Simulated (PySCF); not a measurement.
Intended: C₂H₉FO₂Si₂ (SMILES C[Si](C)(O)O[SiH2]F), singlet, geometry from GFN2-xTB, CASSCF(8,9)/STO-3G (PySCF).

Input for PySCF:
```python
from pyscf import gto, scf, mcscf
import numpy

mol = gto.M(
    atom='''
Si    2.002311    0.051163    0.430460
F     2.255871    0.765528    1.845757
O     0.409900    0.096800    0.253363
Si   -1.022348   -0.155304   -0.471735
C    -2.046822   -1.317088    0.626136
C    -1.855466    1.530179   -0.734652
O    -0.609389   -0.861412   -1.888172
H     2.653115    0.883230   -0.564159
H     2.460686   -1.317365    0.581382
H    -3.042549   -1.475820    0.222241
H    -1.568869   -2.288441    0.715864
H    -2.161782   -0.917048    1.627788
H    -2.848216    1.424181   -1.162449
H    -1.959597    2.070835    0.199920
H    -1.271249    2.151524   -1.407378
H    -1.274232   -1.124524   -2.517599
''',
    basis='sto-3g',
    charge=0,
    spin=0,
    verbose=3,
)

mf = scf.RHF(mol)
mf.kernel()
mc = mcscf.CASSCF(mf, 8, 9)
mc.fix_spin_(ss=0.0)
mc.kernel()
occ = numpy.linalg.eigvalsh(mc.fcisolver.make_rdm1(mc.ci, mc.ncas, mc.nelecas))[::-1]
ss = mc.fcisolver.spin_square(mc.ci, mc.ncas, mc.nelecas)[0]
print('natural occupations', occ.round(4), ' <S^2>', round(ss, 4))
```

It wrote (shortened):

```
converged SCF energy = -897.109852422699
Traceback (most recent call last):
  File "input.py", line 33, in <module>
  File "site-packages/pyscf/mcscf/mc1step.py", line 870, in kernel
  File "site-packages/pyscf/mcscf/casci.py", line 875, in check_sanity
  File "site-packages/pyscf/mcscf/casci.py", line 825, in ncore
AssertionError
```

**Question.** Why isn't this the intended calculation, and what should change?

**Answer.** The numbers of orbitals and electrons are swapped; PySCF takes orbitals first. The run stops with an error: `AssertionError`. Mend: CASSCF(mf, 9, 8).
```diff
 mf.kernel()
-mc = mcscf.CASSCF(mf, 8, 9)
+mc = mcscf.CASSCF(mf, 9, 8)
 mc.fix_spin_(ss=0.0)
```
The mended run converges to -897.16378 Eh.
